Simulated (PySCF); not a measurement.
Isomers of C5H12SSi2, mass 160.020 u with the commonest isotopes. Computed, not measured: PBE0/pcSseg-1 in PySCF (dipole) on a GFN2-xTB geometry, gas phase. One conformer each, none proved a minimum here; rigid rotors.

Question: Order these by rotational constant A, smallest first.
A. `[CH2:1]=[C:2]1[CH2:3][CH2:4][CH2:5][S:6][Si@@H:7]1[SiH3:8]` with C1–C2–C3–C4 -117°, C2–C3–C4–C5 -70°, C3–C4–C5–S6 75°, C4–C5–S6–Si7 -59°
B. `[CH:1]#[C:2][SiH2:3][S:4][Si@H:5]([CH3:6])[CH2:7][CH3:8]` with C2–Si3–S4–Si5 38°, Si3–S4–Si5–C6 166°, S4–Si5–C7–C8 60°
C. `[CH2:1]=[CH:2][Si:3]1([SiH2:4][S:5][CH3:6])[CH2:7][CH2:8]1` with C1–C2–Si3–Si4 -1°, C2–Si3–Si4–S5 2°, Si3–Si4–S5–C6 180°
D. `[SiH3:1][CH2:2][C@@H:3]1[CH:4]=[CH:5][S:6][SiH2:7][CH2:8]1` with Si1–C2–C3–C4 -65°, C2–C3–C4–C5 -77°, C4–C5–S6–Si7 -19°, C5–S6–Si7–C8 -2°, S6–Si7–C8–C3 40°
E. `[CH3:1][CH2:2][SiH2:3][C:4]#[C:5][SiH2:6][S:7][CH3:8]` with C1–C2–Si3–C4 55°, C5–Si6–S7–C8 -55°

Answer: B (1492 MHz), A (1684 MHz), E (1796 MHz), C (1900 MHz), D (1964 MHz).

Question: Order these by rotational constant B, smallest first.
A. `[CH:1]#[C:2][SiH2:3][S:4][Si@H:5]([CH3:6])[CH2:7][CH3:8]` with C2–Si3–S4–Si5 38°, Si3–S4–Si5–C6 166°, S4–Si5–C7–C8 60°
B. `[SiH3:1][CH2:2][C@@H:3]1[CH:4]=[CH:5][S:6][SiH2:7][CH2:8]1` with Si1–C2–C3–C4 -65°, C2–C3–C4–C5 -77°, C4–C5–S6–Si7 -19°, C5–S6–Si7–C8 -2°, S6–Si7–C8–C3 40°
C. `[CH3:1][CH2:2][SiH2:3][C:4]#[C:5][SiH2:6][S:7][CH3:8]` with C1–C2–Si3–C4 55°, C5–Si6–S7–C8 -55°
D. `[CH2:1]=[CH:2][Si:3]1([SiH2:4][S:5][CH3:6])[CH2:7][CH2:8]1` with C1–C2–Si3–Si4 -1°, C2–Si3–Si4–S5 2°, Si3–Si4–S5–C6 180°
E. `[CH2:1]=[C:2]1[CH2:3][CH2:4][CH2:5][S:6][Si@@H:7]1[SiH3:8]` with C1–C2–C3–C4 -117°, C2–C3–C4–C5 -70°, C3–C4–C5–S6 75°, C4–C5–S6–Si7 -59°

Answer: C (529.7 MHz), D (696.1 MHz), B (769.7 MHz), A (788.4 MHz), E (963.8 MHz).

Question: Order these by radius of gyration √(Σ m r²/M), smallest first.
A. `[CH2:1]=[C:2]1[CH2:3][CH2:4][CH2:5][S:6][Si@@H:7]1[SiH3:8]` with C1–C2–C3–C4 -117°, C2–C3–C4–C5 -70°, C3–C4–C5–S6 75°, C4–C5–S6–Si7 -59°
B. `[SiH3:1][CH2:2][C@@H:3]1[CH:4]=[CH:5][S:6][SiH2:7][CH2:8]1` with Si1–C2–C3–C4 -65°, C2–C3–C4–C5 -77°, C4–C5–S6–Si7 -19°, C5–S6–Si7–C8 -2°, S6–Si7–C8–C3 40°
C. `[CH2:1]=[CH:2][Si:3]1([SiH2:4][S:5][CH3:6])[CH2:7][CH2:8]1` with C1–C2–Si3–Si4 -1°, C2–Si3–Si4–S5 2°, Si3–Si4–S5–C6 180°
D. `[CH3:1][CH2:2][SiH2:3][C:4]#[C:5][SiH2:6][S:7][CH3:8]` with C1–C2–Si3–C4 55°, C5–Si6–S7–C8 -55°

Answer: A (2.222 Å), B (2.277 Å), C (2.459 Å), D (2.735 Å).

```csv
SMILES,point group,Ia (u·Å²),Ib (u·Å²),Ic (u·Å²),κ,μa (D),μb (D),μc (D)
C=C1CCCS[Si@@H]1[SiH3],C1,300.06,524.36,755.46,-0.42,1.09,1.60,0.41
CC[SiH2]C#C[SiH2]SC,C1,281.44,954.17,1158.43,-0.86,1.53,0.39,0.96
C=C[Si]1([SiH2]SC)CC1,–,265.99,726.06,943.35,-0.76,0.34,0.89,0.01
[SiH3]C[C@@H]1C=CS[SiH2]C1,C1,257.36,656.62,745.33,-0.86,0.68,1.62,0.97
C#C[SiH2]S[Si@H](C)CC,C1,338.67,641.04,711.80,-0.80,0.26,2.13,0.31
```

Run times: 5 timed runs behind this (PBE0/pcSseg-1 NMR shielding; inputs of 20 atoms) took 51 s to 2.5 min of wall time each (median 1.7 min), on one thread of various Arm Neoverse and Intel Xeon processors. The hosts were shared, so the times are rough.
